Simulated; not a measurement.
The numbers below are computed, except where a source is named.
All-electron atom: the tantalum ion Ta2+ in [Xe] 4f14 5d2 5f1 (not the ground configuration). Code: a radial shooting solver on a logarithmic mesh with Libxc functionals. Model: Dirac Kohn-Sham, LDA (Slater exchange, Perdew-Wang correlation), spin-unpolarised, spherical densities, finite nucleus; open shells fill j = l - 1/2 first; Fermi nuclear charge, rms radius 5.3507 fm.

Normalised radial functions P(r) = r R(r) (large component), r in bohr:

r	5s1/2	5d3/2	5d5/2
0.002926	0.1300	0.0001	0.0001
0.003434	0.1423	0.0002	0.0001
0.004062	0.1549	0.0003	0.0002
0.004767	0.1661	0.0004	0.0003
0.005594	0.1757	0.0006	0.0004
0.006564	0.1827	0.0010	0.0006
0.007703	0.1859	0.0014	0.0010
0.00904	0.1838	0.0021	0.0015
0.01061	0.1749	0.0032	0.0024
0.01255	0.1561	0.0048	0.0037
0.01473	0.1276	0.0071	0.0056
0.01728	0.0876	0.0104	0.0085
0.02028	0.0357	0.0152	0.0127
0.0238	-0.0270	0.0221	0.0188
0.02793	-0.0972	0.0316	0.0273
0.03278	-0.1690	0.0445	0.0392
0.03877	-0.2361	0.0626	0.0560
0.0455	-0.2797	0.0848	0.0769
0.05339	-0.2898	0.1119	0.1028
0.06266	-0.2542	0.1431	0.1331
0.07353	-0.1662	0.1762	0.1660
0.08629	-0.0297	0.2070	0.1974
0.1013	0.1361	0.2291	0.2215
0.1198	0.3025	0.2340	0.2299
0.1406	0.4042	0.2119	0.2128
0.165	0.4034	0.1566	0.1635
0.1936	0.2744	0.0668	0.0797
0.2272	0.0311	-0.0505	-0.0328
0.2666	-0.2644	-0.1773	-0.1577
0.3128	-0.5133	-0.2870	-0.2694
0.3701	-0.6128	-0.3512	-0.3405
0.4343	-0.4902	-0.3392	-0.3390
0.5096	-0.1682	-0.2472	-0.2593
0.598	0.2690	-0.0844	-0.1083
0.7018	0.6990	0.1245	0.0918
0.8236	1.0088	0.3464	0.3095
0.9665	1.1330	0.5475	0.5118
1.143	1.0636	0.7058	0.6765
1.342	0.8632	0.7882	0.7688
1.574	0.6110	0.7989	0.7910
1.848	0.3762	0.7438	0.7469
2.168	0.1995	0.6377	0.6495
2.544	0.0898	0.5018	0.5187
2.986	0.0335	0.3598	0.3779
3.532	0.0095	0.2269	0.2427
4.145	0.0022	0.1297	0.1414
4.864	0.0004	0.0646	0.0720
5.708	0.0000	0.0273	0.0312
6.699	0.0000	0.0095	0.0112
7.861	0.0000	0.0026	0.0032
9.225	0.0000	0.0005	0.0007
10.91	0.0000	0.0001	0.0001
12.81	0.0000	0.0000	0.0000
15.03	0.0000	0.0000	0.0000
17.64	0.0000	0.0000	0.0000

5s1/2: eigenvalue -95.271 eV, 4 radial nodes at r = 0.0223, 0.0889, 0.231, 0.543 bohr, <r> = 1.10 bohr, 90 % of the charge inside 1.58 bohr. 5d3/2: eigenvalue -24.273 eV, 2 radial nodes at r = 0.213, 0.640 bohr, <r> = 1.84 bohr, 90 % of the charge inside 2.81 bohr. 5d5/2 (empty): eigenvalue -23.466 eV, 2 radial nodes at r = 0.217, 0.654 bohr, <r> = 1.89 bohr, 90 % of the charge inside 2.89 bohr.

The calculation behind this needed 0.27 s (wall time) on one thread (processor not recorded).
